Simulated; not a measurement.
Frontier orbitals of `[CH3][Ga]([SiH3])[Cl]`.

```xyz
10

C    -1.7620   -0.2545    0.8975
Ga   -0.2298   -0.5440   -0.2897
Si    1.8131    0.7016   -0.5722
Cl   -0.4013   -2.2857   -1.5722
H    -2.2193    0.7160    0.6886
H    -1.4337   -0.2448    1.9398
H    -2.5075   -1.0379    0.7630
H     2.6878    0.0936   -1.6069
H     2.5543    0.7526    0.7191
H     1.4984    2.1031   -0.9670
```

Charge 0, multiplicity 1. Correlated methods include outer-core shells of Ga, which these sets cover unevenly. Scalar relativity is left out up to krypton. All single points use the PBE0-D4/def2-TZVP geometry. Basis def2-TZVPP.

```tsv
functional	HOMO (eV)	LUMO (eV)	gap (eV)
PBE	-6.43	-2.48	3.95
r2SCAN	-6.70	-2.31	4.39
B97M-V	-6.80	-2.46	4.34
PBE0	-7.57	-1.72	5.85
r2SCANh	-7.11	-2.04	5.07
HSE06 (plane-wave form)	-7.18	-2.09	5.09
BHLYP	-8.57	-0.94	7.63
CAM-B3LYP	-8.82	-0.78	8.04
ωB97M-V	-9.60	0.01	9.61
HF	-10.13	1.16	11.29
```

A quarter of exact exchange (PBE0) shifts PBE's HOMO by −1.14 eV and its LUMO by +0.76 eV; full exchange at long range (ωB97M-V) shifts them by −3.17 and +2.49 eV. The gap opens from 3.95 to 9.62 eV, since occupied levels lose self-interaction and empty ones feel all the electrons. A positive LUMO is unbound and depends on the basis.

Wall-clock times of runs on this molecule (10 atoms): PBE0-D4/def2-TZVPP single point, 2.9 s; B97M-V/def2-TZVPP single point, 6 s; wB97M-V/def2-TZVPP single point, 8.5 s; PBE0-D4/def2-TZVP relaxation, 15 s; PBE0-D4/def2-TZVP vibrational analysis, 1.7 min. They ran on 4 threads of Intel Xeon Platinum 8581C. The hosts were shared, so the times are rough. The program was a development build.
